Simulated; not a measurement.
Values are calculated unless marked as measured or tabulated.
All-electron atom: Rn12+ in [Xe] 4f14 5d6.

Code: a radial shooting solver on a logarithmic mesh with Libxc functionals. Model: scalar-relativistic Kohn-Sham, LB94 model potential, spin-polarised, spherical densities, finite nucleus; open shells are filled with parallel spins first (spin-orbit coupling, left out, can overturn this in heavy ions); Fermi nuclear charge, rms radius 5.6915 fm.

Energy parts (hartree):
| part | energy |
|---|---|
| kinetic | 27002.4639 |
| electron-nucleus | -58468.0842 |
| Hartree | 8372.5100 |
(The LB94 potential has no energy functional, so no total or exchange-correlation energy is given.)

Orbitals (lengths in bohr, moments of r in powers of bohr; r(max) is where P^2 peaks; r(90%) holds 90 % of the orbital's charge):
[
 {"orbital": "1s up", "occ.": "1", "eigenvalue (hartree)": "-3641.239", "r(90%)": "0.0276", "<r^2>": "0.0003144", "r(max)": "0.009120"},
 {"orbital": "1s down", "occ.": "1", "eigenvalue (hartree)": "-3641.240", "r(90%)": "0.0276", "<r^2>": "0.0003144", "r(max)": "0.009120"},
 {"orbital": "2s up", "occ.": "1", "eigenvalue (hartree)": "-670.4798", "r(90%)": "0.0984", "<r^2>": "0.004737", "r(max)": "0.05337"},
 {"orbital": "2s down", "occ.": "1", "eigenvalue (hartree)": "-670.4715", "r(90%)": "0.0983", "<r^2>": "0.004736", "r(max)": "0.05337"},
 {"orbital": "2p up", "occ.": "3", "eigenvalue (hartree)": "-570.2226", "r(90%)": "0.0945", "<r^2>": "0.004103", "r(max)": "0.04485"},
 {"orbital": "2p down", "occ.": "3", "eigenvalue (hartree)": "-570.2168", "r(90%)": "0.0945", "<r^2>": "0.004103", "r(max)": "0.04485"},
 {"orbital": "3s up", "occ.": "1", "eigenvalue (hartree)": "-170.7605", "r(90%)": "0.239", "<r^2>": "0.03037", "r(max)": "0.1507"},
 {"orbital": "3s down", "occ.": "1", "eigenvalue (hartree)": "-170.7512", "r(90%)": "0.239", "<r^2>": "0.03037", "r(max)": "0.1507"},
 {"orbital": "3p up", "occ.": "3", "eigenvalue (hartree)": "-142.3969", "r(90%)": "0.248", "<r^2>": "0.03181", "r(max)": "0.1518"},
 {"orbital": "3p down", "occ.": "3", "eigenvalue (hartree)": "-142.3873", "r(90%)": "0.248", "<r^2>": "0.03181", "r(max)": "0.1518"},
 {"orbital": "3d up", "occ.": "5", "eigenvalue (hartree)": "-115.1341", "r(90%)": "0.232", "<r^2>": "0.02638", "r(max)": "0.1237"},
 {"orbital": "3d down", "occ.": "5", "eigenvalue (hartree)": "-115.1167", "r(90%)": "0.232", "<r^2>": "0.02638", "r(max)": "0.1237"},
 {"orbital": "4s up", "occ.": "1", "eigenvalue (hartree)": "-46.74185", "r(90%)": "0.510", "<r^2>": "0.1433", "r(max)": "0.3374"},
 {"orbital": "4s down", "occ.": "1", "eigenvalue (hartree)": "-46.71743", "r(90%)": "0.510", "<r^2>": "0.1435", "r(max)": "0.3374"},
 {"orbital": "4p up", "occ.": "3", "eigenvalue (hartree)": "-37.47643", "r(90%)": "0.551", "<r^2>": "0.1649", "r(max)": "0.3577"},
 {"orbital": "4p down", "occ.": "3", "eigenvalue (hartree)": "-37.45809", "r(90%)": "0.551", "<r^2>": "0.1651", "r(max)": "0.3578"},
 {"orbital": "4d up", "occ.": "5", "eigenvalue (hartree)": "-27.25216", "r(90%)": "0.589", "<r^2>": "0.1818", "r(max)": "0.3622"},
 {"orbital": "4d down", "occ.": "5", "eigenvalue (hartree)": "-27.23938", "r(90%)": "0.589", "<r^2>": "0.1821", "r(max)": "0.3623"},
 {"orbital": "4f up", "occ.": "7", "eigenvalue (hartree)": "-16.09869", "r(90%)": "0.629", "<r^2>": "0.1912", "r(max)": "0.3196"},
 {"orbital": "4f down", "occ.": "7", "eigenvalue (hartree)": "-16.09182", "r(90%)": "0.630", "<r^2>": "0.1916", "r(max)": "0.3197"},
 {"orbital": "5s up", "occ.": "1", "eigenvalue (hartree)": "-15.12223", "r(90%)": "1.06", "<r^2>": "0.6323", "r(max)": "0.7112"},
 {"orbital": "5s down", "occ.": "1", "eigenvalue (hartree)": "-15.12062", "r(90%)": "1.06", "<r^2>": "0.6280", "r(max)": "0.7097"},
 {"orbital": "5p up", "occ.": "3", "eigenvalue (hartree)": "-12.28486", "r(90%)": "1.19", "<r^2>": "0.7902", "r(max)": "0.7878"},
 {"orbital": "5p down", "occ.": "3", "eigenvalue (hartree)": "-12.25937", "r(90%)": "1.19", "<r^2>": "0.7835", "r(max)": "0.7851"},
 {"orbital": "5d up", "occ.": "5", "eigenvalue (hartree)": "-9.05888", "r(90%)": "1.40", "<r^2>": "1.070", "r(max)": "0.8990"},
 {"orbital": "5d down", "occ.": "1", "eigenvalue (hartree)": "-9.00706", "r(90%)": "1.40", "<r^2>": "1.061", "r(max)": "0.8945"}
]

The highest occupied level is 5d down at -245.09 eV. For comparison, the ionisation energy in NIST's Atomic Spectra Database is 240 eV (theoretical). In exact Kohn-Sham theory the highest level is minus the ionisation energy, but local and semilocal functionals leave it too shallow, through self-interaction and a potential that decays too fast; potentials with the right tail come closer. The density falls to 0.001 e/bohr^3 at r = 2.20 bohr. The spin density at the nucleus is -28.75 e/bohr^3 (1s 1.04, 2s -11.33, 3s 11.61, 4s 12.06, 5s -42.14). The electron density at the nucleus is 4.097e+06 e/bohr^3 (large components only). Spin moment in Bohr magnetons: 4.

Cost: the calculation behind this took 0.42 s (wall time) on one thread (processor not recorded).
